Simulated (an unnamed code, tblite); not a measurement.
Cost and result up the ladder for (MoO3)4 (Mo₄O₁₂) (16 atoms). Total charge 0; singlet. Geometry: PBE-D4/def2-SVP.

Cartesian coordinates in Å:
```
O 2.426 -2.934 -0.820
Mo 0.979 -2.144 -1.200
O 0.274 -2.980 -2.491
O -0.169 -2.118 0.302
Mo -1.582 -1.503 1.396
O -1.642 -2.350 2.860
O -3.064 -1.742 0.613
O -1.293 0.342 1.678
Mo -0.980 2.144 1.199
O -2.427 2.933 0.818
O -0.275 2.981 2.489
O 0.169 2.118 -0.303
Mo 1.582 1.503 -1.395
O 1.646 2.351 -2.858
O 3.063 1.740 -0.609
O 1.292 -0.342 -1.679
```

The unnamed code on 2 threads of AMD EPYC 7R13 on a shared host and a share (18 GiB) of an NVIDIA H100 80GB HBM3; xTB runs through tblite. Times are rough, summed over both states, and most runs start from the orbitals of an earlier one. PBE0-D4/def2-TZVP serves as the yardstick here, not as an exact answer. The other state is a doublet.

In the def2 sets Mo takes a core potential; there is no spin–orbit coupling. The xTB rows come from tblite. HSE06 is defined as in plane-wave codes, on full-range PBE exchange. Single mean-field runs in def2-TZVP are fitted with def2-universal-jkfit. HOMO above LUMO, or a gap near zero within one spin, warns that the state may not be the lowest or that an electron is smeared out.

Raw xTB energies of ions are shifted by several eV.

| level | functions | wall time | vertical IE (eV) | difference from PBE0-D4/def2-TZVP (eV) | remarks |
| --- | --- | --- | --- | --- | --- |
| GFN1-xTB | 84 | – | 15.85 | 4.40 | – |
| GFN2-xTB | 84 | – | 16.03 | 4.57 | – |
| PBE-D4/def2-TZVP (with forces) | 532 | 12 s | 10.43 | -1.03 | gap within one spin near zero (+1 doublet) |
| HSE06-D4/def2-TZVP | 532 | 16 s | 11.36 | -0.10 | gap within one spin near zero (+1 doublet) |
| PBE0-D4/def2-TZVP (with forces) | 532 | 25 s | 11.46 | 0.00 | – |
